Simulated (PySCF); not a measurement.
**Distorted geometries of [Ra(NH3)]2+**

[Ra(NH3)]2+ (singlet). PySCF 2.14.0, RKS B3LYP, Ra CRENBL with ECP78, N def2-SVP, H def2-SVP; non-relativistic Hamiltonian with scalar-relativistic core potentials where named; density fitting; no spin-orbit coupling. Relaxed geometry:

```xyz
5

Ra    0.0000    0.0000   -0.2128
N     0.0000    0.0000    2.6518
H     0.9314    0.0000    3.0926
H    -0.4657    0.8066    3.0926
H    -0.4657   -0.8066    3.0926
```

Order these distorted geometries by energy above the relaxed one, lowest first.
A.
```xyz
5

Ra   -0.0294   -0.0045   -0.2362
N     0.0676    0.0004    2.7271
H     0.9808    0.0949    3.0195
H    -0.5291    0.7684    3.1668
H    -0.4899   -0.8592    3.0399
```
B.
```xyz
5

Ra   -0.0785   -0.0059   -0.1162
N    -0.0660    0.1374    2.7162
H     1.0051   -0.2533    3.0715
H    -0.3949    0.9495    2.9622
H    -0.4657   -0.8277    3.0833
```
C.
```xyz
5

Ra    0.0356   -0.0184   -0.2851
N    -0.1209   -0.1611    2.6624
H     0.9437   -0.0615    3.1289
H    -0.5309    0.9484    3.0259
H    -0.3275   -0.7074    3.1848
```

A (0.36 eV), B (1.50 eV), C (3.36 eV).

Which forces (eV/Å) act in the one that lies 3.36 eV up?


```
Ra   -0.09  -0.17   0.37
N     9.66  21.22 -13.46
H    -2.78   0.06  -1.81
H     1.14  -4.52  -0.91
H    -7.94 -16.58  15.81
```
Forces carry noise of the integration grid, about 0.01 to 0.03 eV/Å.

Time and hardware: 5 timed runs behind this (inputs of 5 atoms) took 0.9 to 8.1 s of wall time each (median 1 s), on 2 threads of Arm Neoverse V2. The hosts were shared with other jobs.
